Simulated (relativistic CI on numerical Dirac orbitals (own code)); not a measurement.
## Radial parameters of Ts CXII

Method of calculation: Dirac-Coulomb-Breit CI, KLI orbitals optimised for each configuration, model QED, unscaled Slater integrals (own radial code, finite nucleus).

Slater integrals F^k, G^k are unscaled and averaged over j, outside the closed core 1s2; ζ comes from projecting the Hamiltonian with its Breit term on Σ l·s of the shell.

- 2s2.2p2: F^2(2p,2p) = 2.3954e+06, ζ(2p) = 7.893e+07 cm⁻¹; <r>(2p) = 0.03622, <r^2>(2p) = 0.001677 (bohr units).
- 2s.2p3: F^2(2p,2p) = 2.3952e+06, G^1(2s,2p) = 2.83e+06, ζ(2p) = 7.8977e+07 cm⁻¹; <r>(2s) = 0.03593, <r^2>(2s) = 0.001603, <r>(2p) = 0.03623, <r^2>(2p) = 0.001677 (bohr units).
- 2p4: F^2(2p,2p) = 2.3939e+06, ζ(2p) = 7.9026e+07 cm⁻¹; <r>(2p) = 0.03625, <r^2>(2p) = 0.001679 (bohr units).

Averages of the first 10 configurations, taken without configuration mixing, which lowers the lowest level and can move excited configurations by several eV; other configurations of the list can lie among them:

```json
{"Configuration": "2s2.2p2", "Parity": "even", "States": "15", "Average energy above the lowest level (eV)": "19424.3"}
{"Configuration": "2s.2p3", "Parity": "odd", "States": "40", "Average energy above the lowest level (eV)": "29658.6"}
{"Configuration": "2p4", "Parity": "even", "States": "15", "Average energy above the lowest level (eV)": "40020.5"}
{"Configuration": "2s2.2p.3s", "Parity": "odd", "States": "12", "Average energy above the lowest level (eV)": "44875.6"}
{"Configuration": "2s2.2p.3p", "Parity": "even", "States": "36", "Average energy above the lowest level (eV)": "47899.4"}
{"Configuration": "2s2.2p.3d", "Parity": "odd", "States": "60", "Average energy above the lowest level (eV)": "49947.0"}
{"Configuration": "2p3.3s", "Parity": "odd", "States": "40", "Average energy above the lowest level (eV)": "65415.3"}
{"Configuration": "2s.2p2.3s", "Parity": "even", "States": "60", "Average energy above the lowest level (eV)": "55081.4"}
{"Configuration": "2p3.3p", "Parity": "even", "States": "120", "Average energy above the lowest level (eV)": "68404.6"}
{"Configuration": "2s2.2p.4s", "Parity": "odd", "States": "12", "Average energy above the lowest level (eV)": "56473.8"}
```

Cost: the run behind this took 0.83 s of wall time on one thread (processor not recorded).
